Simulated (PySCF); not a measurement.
An excited-state job on `N#CC1=NC=C[Se]1`.

Computed with TDDFT wB97X-D/def2-SVPD, vertical, gas phase, core orbitals frozen in the response (PySCF 2.14.0, density-fitted response routines). Geometry: GFN2-xTB. The command runs a driver script over a list of jobs; the input below is this job's line of settings and its coordinates in Å.

Command:
```bash
OMP_NUM_THREADS=1 python probes_run.py task.json out
```

Input:
```
{"job": {"kind": "uv", "xc": "wB97X-D", "basis": "def2-SVPD", "nstates": 8, "ntriplets": 3}, "charge": 0, "multiplicity": 1}
N      3.424819    -0.519856     0.405685
C      2.296145    -0.362326     0.273619
C      0.927262    -0.122076     0.104918
N      0.001219    -1.014387     0.169176
C     -1.234507    -0.536639    -0.027612
C     -1.356042     0.804208    -0.265995
Se     0.286201     1.650424    -0.255394
H     -2.057846    -1.228960     0.012279
H     -2.273690     1.335607    -0.441856
```

Problem. Give the output.

Solution. 
```
coarse grid: 43240 points
cycle   1  E = -2664.0296175760  dE =  6.280e-01  |g| = 5.931e-01  |ddm| = 5.762e+00
cycle   2  E = -2663.9264581692  dE =  1.032e-01  |g| = 9.582e-01  |ddm| = 2.073e+00
cycle   3  E = -2664.1209792879  dE = -1.945e-01  |g| = 7.172e-02  |ddm| = 1.209e+00
cycle   4  E = -2664.1216824662  dE = -7.032e-04  |g| = 5.250e-02  |ddm| = 2.409e-01
cycle   5  E = -2664.1222717399  dE = -5.893e-04  |g| = 1.440e-02  |ddm| = 1.124e-01
cycle   6  E = -2664.1223252225  dE = -5.348e-05  |g| = 4.182e-03  |ddm| = 4.076e-02
cycle   7  E = -2664.1223328441  dE = -7.622e-06  |g| = 1.353e-03  |ddm| = 1.559e-02
final grid: 90640 points
cycle   8  E = -2664.1219509075  dE = -1.768e-06  |g| = 1.491e-03  |ddm| = 2.027e-02
cycle   9  E = -2664.1219508698  dE =  3.773e-08  |g| = 1.783e-03  |ddm| = 5.959e-03
cycle  10  E = -2664.1219516508  dE = -7.811e-07  |g| = 2.090e-04  |ddm| = 3.358e-03
cycle  11  E = -2664.1219516752  dE = -2.436e-08  |g| = 1.471e-04  |ddm| = 7.608e-04
cycle  12  E = -2664.1219516888  dE = -1.361e-08  |g| = 4.401e-05  |ddm| = 6.442e-04
cycle  13  E = -2664.1219516898  dE = -1.015e-09  |g| = 3.025e-05  |ddm| = 1.654e-04
cycle  14  E = -2664.1219516901  dE = -2.970e-10  |g| = 6.858e-06  |ddm| = 6.730e-05
converged SCF energy = -2664.1219516901

Static polarisability (au): isotropic 81.895, principal 50.098 84.334 111.253

Singlet excitations
state   eV       nm        f      main configurations
  1   4.6505    266.6   0.14331   H->L 0.91
  2   4.6534    266.4   0.00004   H-2->L 0.98
  3   5.1744    239.6   0.00000   H->L+1 0.89
  4   5.5570    223.1   0.10038   H-1->L 0.87
  5   6.0050    206.5   0.00009   H-1->L+1 0.84
  6   6.3195    196.2   0.00008   H-3->L 0.84
  7   6.5297    189.9   0.00183   H->L+2 0.55, H->L+3 0.13, H-3->L 0.09
  8   6.8082    182.1   0.08572   H-2->L+1 0.65, H->L+4 0.20

Triplet excitations (Tamm-Dancoff, eV): 3.1358 4.1746 4.1933
```

The SCF starts on a coarse grid where the log names one; the energy can jump when the final grid takes over, and dE then counts from the start density on the new grid. H and L stand for HOMO and LUMO; the number after each pair is its weight.

Problem. Which computed singlet has the largest oscillator strength, and what do all of them sum to?

Solution. State 1 at 4.65 eV (267 nm), f = 0.143; the 8 states sum to 0.331.

Problem. How does the lowest singlet excitation compare with the HOMO–LUMO gap?

Solution. HOMO -9.50 eV and LUMO -0.81 eV give a gap of 8.69 eV; S1 at 4.65 eV lies 4.04 eV below it.

Main results: HOMO -9.50 eV, LUMO -0.81 eV; lowest singlet 4.65 eV; lowest triplet 3.14 eV (Tamm–Dancoff); mean polarisability 81.9 au.

 The wB97X-D/def2-SVPD calculation is non-relativistic and has no spin–orbit coupling, an omission that weighs most on selenium.

Time: 2.0 min wall, 63 s CPU; peak memory 0.74 GiB. Hardware: one thread, Intel Xeon at 2.50 GHz (x86_64), shared host with 64 logical CPUs at a one-minute load of 49.
Labels such as C1 count atoms from 1, the log's own numbers from 0.

The pairwise dispersion term of wB97X-D wasn't added to the energies; at a given geometry it leaves orbitals and properties as they are.
